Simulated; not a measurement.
Input:

Input:
```yaml
crystal:
  periodic: [false, false, false]
  atoms:
    - {symbol: C, position_ang: [2.66286446, 0.34269876, 0.72994857]}
    - {symbol: C, position_ang: [1.36628032, 0.69048784, -0.00281628]}
    - {symbol: C, position_ang: [0.46717714, -0.51889101, -0.28901923]}
    - {symbol: C, position_ang: [-0.78240713, -0.16962723, -1.09025184]}
    - {symbol: C, position_ang: [-2.06617692, -0.04386702, -0.70109897]}
    - {symbol: C, position_ang: [-2.40085292, -0.30464569, 0.75783816]}
    - {symbol: H, position_ang: [3.27952668, 1.22680918, 0.92668646]}
    - {symbol: H, position_ang: [2.45003604, -0.13455089, 1.69152624]}
    - {symbol: H, position_ang: [3.26547690, -0.36025809, 0.14607334]}
    - {symbol: H, position_ang: [0.79128812, 1.41550858, 0.58146754]}
    - {symbol: H, position_ang: [1.60216700, 1.18838956, -0.95096172]}
    - {symbol: H, position_ang: [0.20361131, -0.98384751, 0.66693229]}
    - {symbol: H, position_ang: [1.07213245, -1.26328082, -0.83335581]}
    - {symbol: H, position_ang: [-0.52917917, 0.02859932, -2.14361712]}
    - {symbol: H, position_ang: [-1.58767510, -0.62698752, 1.45230286]}
    - {symbol: H, position_ang: [-2.83985862, 0.59938086, 1.20229952]}
    - {symbol: H, position_ang: [-3.18883547, -1.06669653, 0.83304373]}
basis:
  gaussian:
    orbitals: cc-pVDZ
total_charge: -1
magnetization: {spin_polarized: false}
correlation: {method: ccsd_t, electrons: outside_noble_gas}
```

Q: What final total energy does it print?

A: -234.46906 Eh (CCSD(T)/cc-pVDZ). The basis has 139 functions.

It need not be the lowest isomer of its formula. Whether it binds its extra electron was not tested at this geometry.
